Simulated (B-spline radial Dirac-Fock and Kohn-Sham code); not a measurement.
Magnetic form factor of the 4f shell of Cm⁴⁸⁺

System: Cm⁴⁸⁺, configuration [Kr] 4d10 4f2.

Input file task.json (cfg lists n, l and occupation; rrms is the nuclear radius in fm):

```json
{"items": [{
  "Z": 96,
  "q": 48,
  "cfg": [[1, 0, 2], [2, 0, 2], [2, 1, 6], [3, 0, 2], [3, 1, 6], [3, 2, 10], [4, 0, 2], [4, 1, 6], [4, 2, 10], [4, 3, 2]],
  "A": 247,
  "rrms": 5.8153,
  "do": ["scatter"],
  "s": [0.0, 0.07, 0.09, 0.11, 0.14, 0.18, 0.22, 0.27, 0.33, 0.41, 0.51, 0.64, 0.79, 0.98, 1.22, 1.51, 1.87, 2.32, 2.88, 3.58, 4.44, 5.5, 6.83],
  "pz": [0, 0.1, 0.2, 0.3, 0.4, 0.5, 0.6, 0.8, 1.0, 1.2, 1.4, 1.6, 1.8, 2.0, 2.5, 3.0, 4.0, 5.0, 7.0, 10.0, 15.0, 20.0, 30.0, 40.0, 60.0, 100.0],
  "hv_scatter": [1000, 17479.3, 20000, 30000, 100000, 200000, 500000, 1000000]
}]}
```

Command: `python xray_run.py task.json out`

Method: Dirac-Fock densities. Computed with a radial B-spline solver. ⟨j_K⟩ is the integral of the 4f radial density with the spherical Bessel function j_K(4πsr), s = sin θ/λ.

Hund's rules give S = 1, L = 5, J = 4 for 4f2, so g = 0.800, and the dipole approximation is F = ⟨j0⟩ + C₂⟨j2⟩ with C₂ = (2 − g)/g = 1.500.

| s (Å⁻¹) | ⟨j0⟩ | ⟨j2⟩ | ⟨j4⟩ | ⟨j6⟩ | F (dipole) |
| --- | --- | --- | --- | --- | --- |
| 0 | 1.0000 | 0.0000 | 0.0000 | 0.0000 | 1.0000 |
| 0.07 | 0.9968 | 0.0013 | 0.0000 | 0.0000 | 0.9987 |
| 0.09 | 0.9947 | 0.0021 | 0.0000 | 0.0000 | 0.9979 |
| 0.11 | 0.9921 | 0.0032 | 0.0000 | 0.0000 | 0.9968 |
| 0.14 | 0.9872 | 0.0051 | 0.0000 | 0.0000 | 0.9949 |
| 0.18 | 0.9789 | 0.0084 | 0.0000 | 0.0000 | 0.9915 |
| 0.22 | 0.9687 | 0.0125 | 0.0001 | 0.0000 | 0.9873 |
| 0.27 | 0.9531 | 0.0186 | 0.0001 | 0.0000 | 0.9810 |
| 0.33 | 0.9308 | 0.0273 | 0.0003 | 0.0000 | 0.9717 |
| 0.41 | 0.8951 | 0.0410 | 0.0007 | 0.0000 | 0.9566 |
| 0.51 | 0.8421 | 0.0610 | 0.0016 | 0.0000 | 0.9336 |
| 0.64 | 0.7621 | 0.0900 | 0.0037 | 0.0001 | 0.8972 |
| 0.79 | 0.6595 | 0.1251 | 0.0078 | 0.0003 | 0.8471 |
| 0.98 | 0.5235 | 0.1669 | 0.0163 | 0.0010 | 0.7739 |
| 1.22 | 0.3590 | 0.2078 | 0.0321 | 0.0030 | 0.6708 |
| 1.51 | 0.1932 | 0.2317 | 0.0564 | 0.0081 | 0.5408 |

Radial moments of the shell: ⟨r²⟩ = 0.08919, ⟨r⁴⟩ = 0.01250, ⟨r⁶⟩ = 0.002538 in powers of bohr.
